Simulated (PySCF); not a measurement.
This PySCF input asks for the NMR shieldings of SMILES C(=C)CCC[Se][SiH3], C₅H₁₂SeSi; the geometry comes from GFN2-xTB.

```python
import basis_set_exchange as bse
import numpy as np
from pyscf import gto, dft
from pyscf.prop import nmr

atoms = """
C    -2.416162    1.387124   -0.979988
C    -2.556157    0.442494   -0.069544
C    -1.526153   -0.560425    0.353967
C    -0.164434   -0.407141   -0.318411
C     0.807566   -1.454028    0.192239
Se    2.562424   -1.375133   -0.718316
Si    3.255807    0.662655    0.015624
H    -3.223352    2.059548   -1.216845
H    -1.503917    1.536543   -1.531220
H    -3.501010    0.340222    0.451299
H    -1.921491   -1.561014    0.148496
H    -1.403725   -0.488255    1.440054
H    -0.273631   -0.516030   -1.399764
H     0.232181    0.590374   -0.112410
H     0.998499   -1.341645    1.261344
H     0.435540   -2.462646    0.003592
H     2.634771    1.724437   -0.775378
H     2.852691    0.780544    1.415355
H     4.700749    0.651628   -0.152391
"""
names = dict.fromkeys(["C", "Se", "Si", "H"], "pcSseg-1")
basis = {el: gto.basis.parse(bse.get_basis(n, elements=[el], fmt="nwchem")) for el, n in names.items()}
mol = gto.M(atom=atoms, basis=basis, charge=0, verbose=0)
mf = dft.RKS(mol, xc="PBE0")
mf.grids.level = 2
mf.grids.alignment = dft.numint.BLKSIZE   # the property module wants whole blocks of grid points
mf.conv_tol = 1e-9
mf.kernel()

calc = nmr.RKS(mf)   # GIAO
C = mf.mo_coeff
Co = C[:, mf.mo_occ > 0]
resp = mf.gen_response(singlet=True, hermi=2)
def vind(x):   # induced exchange potential for any number of trial vectors
    d = np.einsum("pi,xij,qj->xpq", C, 2 * x.reshape(-1, C.shape[1], Co.shape[1]), Co, optimize=True)
    return np.einsum("xpq,pi,qj->xij", resp(d - d.transpose(0, 2, 1)), C, Co, optimize=True).ravel()
mo1, _ = nmr.rhf.solve_mo1(calc, with_cphf=vind)
sigma = calc.kernel(mo1)
for i, s in enumerate(sigma):   # ppm
    w = np.linalg.eigvalsh((s + s.T) / 2)
    print("%2d %-2s iso %8.1f  s11 %8.1f  s22 %8.1f  s33 %8.1f" % (i, mol.atom_pure_symbol(i), w.mean(), *w))
```

Problem. What does it print?

Solution. 
```
 0 C  iso     68.3  s11    -43.4  s22     76.9  s33    171.6
 1 C  iso     40.7  s11    -79.0  s22     43.6  s33    157.3
 2 C  iso    149.0  s11    136.2  s22    140.5  s33    170.3
 3 C  iso    152.9  s11    137.2  s22    149.9  s33    171.7
 4 C  iso    151.8  s11    130.9  s22    151.8  s33    172.6
 5 Se iso   2006.5  s11   1596.6  s22   1802.6  s33   2620.5
 6 Si iso    407.5  s11    362.9  s22    398.9  s33    460.7
 7 H  iso     26.3  s11     24.3  s22     25.2  s33     29.5
 8 H  iso     26.4  s11     23.7  s22     24.5  s33     31.0
 9 H  iso     25.3  s11     23.1  s22     25.0  s33     27.8
10 H  iso     29.6  s11     24.8  s22     29.5  s33     34.5
11 H  iso     29.7  s11     24.8  s22     29.9  s33     34.4
12 H  iso     29.8  s11     24.7  s22     31.4  s33     33.4
13 H  iso     30.0  s11     23.8  s22     32.6  s33     33.6
14 H  iso     29.1  s11     22.3  s22     29.5  s33     35.6
15 H  iso     29.3  s11     22.2  s22     29.3  s33     36.4
16 H  iso     26.9  s11     22.3  s22     25.3  s33     33.1
17 H  iso     27.2  s11     23.6  s22     24.9  s33     32.9
18 H  iso     27.1  s11     22.9  s22     24.5  s33     33.8
```

These numbers come from an equivalent density-fitted implementation of the same equations, which agrees with the script to about 0.01 ppm for H and up to a few tenths of a ppm for heavy atoms, so last digits may differ.

Relativistic effects, spin–orbit coupling among them, are left out; they matter for Se and for the light atoms bonded to it.

Size and cost of the density-fitted run: 210 basis functions, 75 s wall time on 1 thread of an Arm Neoverse N1, shared host; peak memory 1 GiB.
